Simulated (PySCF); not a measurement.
Molecule: SMILES C(C#C)=[Se], C3H2Se.

Bonds (- single, = double, # triple, : aromatic): C1#C2, C2-C3, C3=Se4. C1 carries H5; C3 carries H6.

Frames of a GFN2-xTB Langevin trajectory at 300 K; GIAO PBE0/pcSseg-1 shieldings in PySCF 2.14.0 with density-fitted response routines, gas phase, non-relativistic; equivalent atoms averaged within each frame.

Referencing at the same level of theory: TMS for ¹³C (σref 186.93), ¹H (σref 31.72); ⁷⁷Se (σref 1758.31) vs Me2Se. The references are static minima.

Q: How do the shifts (ppm) fluctuate along the trajectory?

A: 
```
         time (fs)     C3     C1     C2   Se4     H6    H5
optimised geometry  263.3  120.0   94.3  3593  11.75  5.49
               250  250.1  111.1   97.5  3325  11.04  5.63
               425  257.7  114.7   99.3  3574  11.66  4.98
               625  275.6  133.8   95.0  4034  12.75  6.61
               800  274.9  124.2  101.9  3713  13.37  6.04
              1000  249.1  119.2   98.7  3451  10.42  5.01
    mean of frames  261.5  120.6   98.5  3619  11.85  5.66
standard deviation   13.0    8.9    2.5   273   1.21  0.69
```

5 frames give an uncertainty of the mean of about the standard deviation over 2.2 at best, since frames this close in time may not be independent; classical motion lacks zero-point vibration, and the reference would need the same averaging.

Time and hardware: 6 timed runs behind this (PBE0/pcSseg-1 NMR shielding; inputs of 6 atoms) took 4.6 to 6.8 s of wall time each (median 4.7 s), on one thread of Arm Neoverse V2 or Intel Xeon Platinum 8488C. The hosts were shared, so the times are rough.
